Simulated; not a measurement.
Reactions of `[F][Ga]([Br])[SnH3]`.

Gas-phase electronic energies from the program, PBE0-D4/def2-TZVP geometries. CBS: MP2 limit from def2 TZ/QZ plus the TZ coupled-cluster correction, frozen cores. This one scheme is used for every species, atoms too. For atomizations the MP2-based limit and the directly extrapolated one differ by several kJ/mol either way, and by 10 to 25 for some Ge, Se and Sn compounds, so smaller differences from it don't rank the levels. Functionals use def2-TZVPP. Open shells (•) are unrestricted, without spin–orbit coupling. Spin–orbit coupling would lower the free atoms: a little for F; clearly for Br, Ga; strongly for Sn. Elements past krypton have def2 core potentials. For Br, Ga, Sn outer-core shells are correlated without core-valence functions, so the limit isn't a true one: a few kJ/mol of doubt a bond, and 10 to 20 or more in all where bonds break to atoms. Scalar relativity is left out up to krypton. One conformer a species, not always the lowest.

```tsv
reaction	PBE0-D4 (kcal/mol)	r2SCAN-D4 (kcal/mol)	CCSD(T)/CBS(def2) (kcal/mol)
`[F][Ga]([Br])[SnH3]` + H₂S → `[F][Ga]([SH])[Br]` + `[SnH4]`	-3.8	-4.8	-3.2
`[F][Ga]([Br])[SnH3]` + `CCl` → `[F][Ga]([Cl])[Br]` + `[CH3][SnH3]`	-18.2	-19.9	-20.1
`[F][Ga]([Br])[SnH3]` + HCl → `[F][Ga]([Cl])[Br]` + `[SnH4]`	-7.2	-8.6	-6.7
`[F][Ga]([Br])[SnH3]` + `FCC1=CC1` → `[F][Ga]([F])[Br]` + `[SnH3][CH2]C1=CC1`	-14.8	-16.7	-18.2
`[F][Ga]([Br])[SnH3]` → Br• + F• + Ga• + 3 H• + Sn•	417.4	426.8	430.5
`[F][Ga]([Br])[SnH3]` + dimethylamine → `C[N](C)[Ga]([F])[Br]` + `[SnH4]`	8.5	6.9	6.3
`[F][Ga]([Br])[SnH3]` + `CCCF` → `FC[CH2][SnH3]` + `[CH3][Ga]([F])[Br]`	12.2	11.1	9.5
`[F][Ga]([Br])[SnH3]` + `C#CN` → `C#C[NH][SnH3]` + `[F][GaH][Br]`	16.9	15.2	14.8
`[F][Ga]([Br])[SnH3]` + HBr → `[F][Ga]([Br])[Br]` + `[SnH4]`	-10.3	-11.4	-9.8
`[F][Ga]([Br])[SnH3]` + H₂ → `[F][GaH][Br]` + `[SnH4]`	11.9	11.8	12.8
```

Largest T1 diagnostic: 0.014, for `C#C[NH][SnH3]`.

Wall times of runs on species here (2 to 13 atoms): PBE0-D4/def2-TZVPP single point (22 runs), 0.05 to 6.5 s each on 2 to 4 threads, plus one NVIDIA H100 GPU for 2 of the runs; PBE0-D4/def2-TZVP vibrational analysis (21 runs), 0.15 s to 2.9 min each on 2 to 4 threads, plus one NVIDIA H100 GPU for one of the runs. They ran on various AMD EPYC, Arm Neoverse and Intel Xeon processors (where recorded). Some hosts and some GPUs were shared with other jobs. The program was a development build.
